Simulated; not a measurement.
Task: Isoelectronic series with 6 electrons, all held in the configuration [He] 2s2 2p2, which need not be the ground one along the series. All-electron calculation, scalar-relativistic Kohn-Sham, PBE, spin-polarised, spherical densities, finite nucleus; open shells are filled with parallel spins first (spin-orbit coupling, left out, can overturn this in heavy ions); Fermi nuclear charge, rms radius of each element as measured or else 0.836 A^(1/3) + 0.57 fm. Program: a radial shooting solver on a logarithmic mesh with Libxc functionals. Total energies (hartree) and mean radii <r> (bohr):

ion,E (hartree),2p up,2s down,2s up
C,-37.81029,1.746,1.607,1.555
Si8+,-252.11698,0.4457,0.5076,0.5020
Ti16+,-661.33900,0.2586,0.3006,0.2986
Zn24+,-1269.70566,0.1818,0.2125,0.2115
Pd40+,-3112.79716,0.1132,0.1319,0.1315
Xe48+,-4369.12018,0.09475,0.1098,0.1095
Sm56+,-5869.1150,0.08119,0.09333,0.09314
Yb64+,-7634.3486,0.07076,0.08050,0.08036
Pt72+,-9693.4804,0.06247,0.07012,0.07001
Rn80+,-12084.6107,0.05569,0.06146,0.06138

Estimate the row of Sr32+.

Result: E (hartree) -2083.78859; 2p up 0.1398; 2s down 0.1634; 2s up 0.1628.

Run times: 11 timed runs behind this took 0.08 s of wall time each, on one thread (processor not recorded).
